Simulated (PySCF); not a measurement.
# Identify the compound

Molecular formula: C$_{6}$H$_{9}$NSi. Simulated spectra:

¹H NMR (400 MHz, computed): δ 6.65 (m, 1H), 4.72 (m, 1H), 4.64 (m, 1H), 4.55 (m, 1H), 4.19 (m, 1H), 2.07 (m, 1H), 1.75 (m, 1H), 1.67 (m, 1H), 1.36 (m, 1H).

¹³C{¹H} NMR (computed): δ 152.0 (CH), 105.5 (CH), 100.2 (CH2), 86.4 (C), 28.4 (CH), 28.2 (CH2).

One computed conformer, gas phase, non-relativistic. Geometry from GFN2-xTB; shielding tensors at PBE0/pcSseg-1 (GIAO); PySCF 2.14.0 with density-fitted response routines.

δ = σ(ref) − σ, references computed at the same level: TMS for ¹H, ¹³C.

Question: Which of these isomers gave the spectra?
A. C[SiH2][C@@H]1C=C[C@@H]1C#N
B. C1=C[SiH2]N(C2=CC2)C1
C. C=C[SiH2]CC(=C)C#N
D. C#C[SiH2][C@H]1CN1C=C
E. [SiH3]Cc1ccccn1
F. [SiH3]Nc1ccccc1

Answer: D. 

Rings plus π bonds: 4 (1 ring in the answer). 6 carbon signals for 6 carbons: no two carbons are equivalent. Carbon types of the structure: 1 × C, 3 × CH, 2 × CH2, leaving 2 H on heteroatoms. δC 152.0: alkene carbon bearing nitrogen; an sp2 carbon further deshielded by the attached heteroatom. δC 105.5: terminal alkyne carbon. δC 100.2: β carbon of an enol-ether or enamine type C=C; the O or N lone pair pushes π density onto this β carbon and shields it. δC 86.4: alkyne carbon; the triple bond shields along its axis, which puts it between sp3 and sp2 carbons. δC 28.4, 28.2: aziridine ring carbon; deshielded by the electronegative neighbour.

The others: C1=C[SiH2]N(C2=CC2)C1 would give 6 signals for carbon-bound and other non-exchanging H, not 9; C[SiH2][C@@H]1C=C[C@@H]1C#N would give 7 signals for carbon-bound and other non-exchanging H, not 9; C=C[SiH2]CC(=C)C#N would give 7 signals for carbon-bound and other non-exchanging H, not 9; [SiH3]Nc1ccccc1 would give 4 carbon signals, not 6; [SiH3]Cc1ccccn1 would give 6 signals for carbon-bound and other non-exchanging H, not 9.

Shifts are as computed. Against solution values, carbons near 30 ppm lie about +3 ppm off and those near 130 ppm about +5 ppm. Of 1309 compounds with measured shifts, 239 miss one by over three times the rms of a fit or turn the order of signals round; such compounds aren't used in these exercises. No couplings were computed; multiplicities are counted from neighbouring protons, with m where these are inequivalent, close in shift, in a saturated or five-membered ring or joined by F or P, and br s for small geminal =CH2 splittings.

Cost: 6 timed runs behind this (PBE0/pcSseg-1 NMR shielding; inputs of 17 atoms) took 14 to 50 s of wall time each (median 29 s), on one thread of various AMD EPYC and Arm Neoverse processors (where recorded). Some hosts were shared with other jobs.
